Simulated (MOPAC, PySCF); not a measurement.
C$_{3}$H$_{8}$Si, SMILES `C=[Si](C)C`, neutral singlet in the gas phase. 

Z-matrix (Å, degrees):
```
Si
C 1 1.6989
H 2 1.0841 1 122.31
H 2 1.0841 3 115.41 1 180.00
C 1 1.8619 2 122.90 3 0.00
H 5 1.0910 1 110.31 2 -0.04
H 5 1.0932 6 108.48 1 -121.82
H 5 1.0932 6 108.48 7 -116.37
C 1 1.8619 2 122.89 3 180.00
H 9 1.0910 1 110.31 2 0.02
H 9 1.0932 10 108.48 1 121.81
H 9 1.0932 10 108.48 11 116.37
```
Charge 0, multiplicity 1.

All levels are single points at this geometry (PBE0-D3(BJ)/def2-TZVP); Pople sets use spherical d functions. Orbital energies aren't observables, and empty levels follow the basis.

HF/STO-3G in PySCF gives gap (eV) = 13.25.

### Question
Estimate the gap (eV) from each of these levels: PBE-D3(BJ)/def2-TZVP in PySCF; PBE0-D3(BJ)/def2-TZVP in PySCF; B3LYP/6-311+G** in PySCF; B3LYP/6-31G* in PySCF; B3LYP/LANL2DZ in PySCF; BP86/6-31G* in PySCF; SVWN5/6-31G* in PySCF; PM6 in MOPAC.

### Answer

| level | gap (eV) |
|---|---|
| PBE-D3(BJ)/def2-TZVP in PySCF | 3.96 |
| PBE0-D3(BJ)/def2-TZVP in PySCF | 5.81 |
| B3LYP/6-311+G** in PySCF | 5.26 |
| B3LYP/6-31G* in PySCF | 5.58 |
| B3LYP/LANL2DZ in PySCF | 5.56 |
| BP86/6-31G* in PySCF | 4.09 |
| SVWN5/6-31G* in PySCF | 4.06 |
| PM6 in MOPAC | 8.09 |
